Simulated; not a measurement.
Consider the substitution at a C–N bond: `CNC(O)(F)F` + `[SiH3]BN[SiH3]` → `CN([SiH3])B[SiH3]` + `NC(O)(F)F`.

Gas-phase electronic energies from the program, PBE0-D4/def2-TZVP geometries. CCSD(T)/CBS adds triple-zeta CCSD(T) − MP2 to the extrapolated MP2 energy (def2 sets, frozen cores). Functionals use def2-TZVPP. B3LYP here is the variant with VWN-RPA as its local correlation; programs differ in this. Each species was taken in one conformer, which may not be the lowest.

```
             level  ΔE (kcal/mol)  difference from CCSD(T)/CBS
            PBE-D4            0.7                         -0.6
         r2SCAN-D4            1.6                          0.3
           PBE0-D4            1.1                         -0.2
          B3LYP-D4            1.4                          0.1
           ωB97X-V            1.9                          0.6
           ωB97M-V            1.6                          0.3
            B2PLYP            1.8                          0.5
               PBE            1.3                          0.0
            r2SCAN            1.7                          0.4
              PBE0            1.6                          0.3
             B3LYP            2.3                          1.0
     HF/def2-TZVPP            3.7                          2.4
    MP2/def2-TZVPP            0.7                         -0.6
SCS-MP2/def2-TZVPP            1.2                         -0.1
   CCSD/def2-TZVPP            1.6                          0.3
CCSD(T)/def2-TZVPP            1.1                         -0.2
     HF/def2-QZVPP            3.7                          2.4
    MP2/def2-QZVPP            0.8                         -0.5
SCS-MP2/def2-QZVPP            1.3                          0.0
      HF/CBS(def2)            3.7                          2.4
     MP2/CBS(def2)            0.9                         -0.4
    CCSD/CBS(def2)            1.7                          0.4
       CCSD(T)/CBS            1.3                            0
```

Largest T1 diagnostic among the species: 0.014.

In def2-TZVPP, CCSD(T) changes the Hartree–Fock value by −2.6 kcal/mol (the triples alone add −0.5 kcal/mol) and MP2 changes it by −3.0 kcal/mol. The D4 term adds −0.9 kcal/mol with B3LYP and −0.5 kcal/mol with PBE0; it sums over pairs of atoms, weighted by their polarisabilities, and B3LYP, whose exchange is more repulsive, gets the larger term.

CCSD(T)/CBS has its own doubt, a few kJ/mol and more with outer-core shells, so smaller differences from it don't rank the levels.

Wall-clock times of runs on species here (8 to 15 atoms): PBE-D4/def2-TZVPP single point (4 runs), 1.4 to 2.8 s each; B3LYP-D4/def2-TZVPP single point (4 runs), 2.6 to 5.5 s each; wB97X-V/def2-TZVPP single point (4 runs), 3.9 to 8 s each; wB97M-V/def2-TZVPP single point (4 runs), 5.5 to 13 s each; PBE0-D4/def2-TZVP relaxation (4 runs), 13 to 99 s each; CCSD(T)/def2-TZVPP single point (4 runs), 97 s to 5.2 min each. They ran on 2 to 4 threads of AMD EPYC 9R45 or Arm Neoverse V1. The hosts were shared, so the times are rough. The program was a development build.
